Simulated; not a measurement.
The radium ion Ra43+, 45 electrons, occupied as [Kr] 4d9.

All-electron calculation, scalar-relativistic Kohn-Sham, exchange-only r2SCAN, spin-polarised, spherical densities, finite nucleus; open shells are filled with parallel spins first (spin-orbit coupling, left out, can overturn this in heavy ions); meta-GGA in the generalised Kohn-Sham scheme; Fermi nuclear charge, rms radius 5.7211 fm. Program: a radial shooting solver on a logarithmic mesh with Libxc functionals.

Energy parts (eV):
total: -647587.77
kinetic: 752824.75
electron-nucleus: -1538950.34
Hartree: 148197.19
exchange: -9659.38

Orbitals (lengths in bohr, moments of r in powers of bohr; <r^-3> diverges for s and p1/2):
orbital	occ.	eigenvalue (eV)	<1/r>	<r^-3>
1s up	1	-106161.0	113.5	-
1s down	1	-106161.0	113.5	-
2s up	1	-21116.15	26.74	-
2s down	1	-21114.17	26.74	-
2p up	3	-18098.24	22.83	39410
2p down	3	-18096.61	22.83	39420
3s up	1	-6669.922	9.974	-
3s down	1	-6669.486	9.973	-
3p up	3	-5815.326	8.863	9598
3p down	3	-5814.725	8.863	9597
3d up	5	-5032.180	8.245	1103
3d down	5	-5030.794	8.244	1103
4s up	1	-2882.575	4.644	-
4s down	1	-2878.611	4.643	-
4p up	3	-2576.246	4.217	2975
4p down	3	-2572.384	4.215	2971
4d up	5	-2265.425	3.915	332.5
4d down	4	-2261.489	3.913	332.4
5s up	0	-1568.762	2.590	-
5s down	0	-1566.725	2.587	-
5p up	0	-1436.038	2.386	1212
5p down	0	-1434.228	2.383	1209

The highest occupied level is 4d down at -2261.5 eV. The spin density at the nucleus is -7.96 e/bohr^3 (1s -1.29, 2s -34.80, 3s 12.15, 4s 15.98). Summed over all electrons, <r^2> = 2.699 bohr^2, which gives a Langevin (diamagnetic) susceptibility term of -2.14 x 10^-6 cm^3/mol. For comparison, the ionisation energy in NIST's Atomic Spectra Database is 2271 eV (theoretical). In exact Kohn-Sham theory the highest level is minus the ionisation energy, but local and semilocal functionals leave it too shallow, through self-interaction and a potential that decays too fast; potentials with the right tail come closer. The electron density at the nucleus is 4.844e+06 e/bohr^3 (large components only). Spin moment in Bohr magnetons: 1. The density falls to 0.001 e/bohr^3 at r = 0.95 bohr.

Run time: the calculation behind this needed 0.21 s of wall time on one thread (processor not recorded).
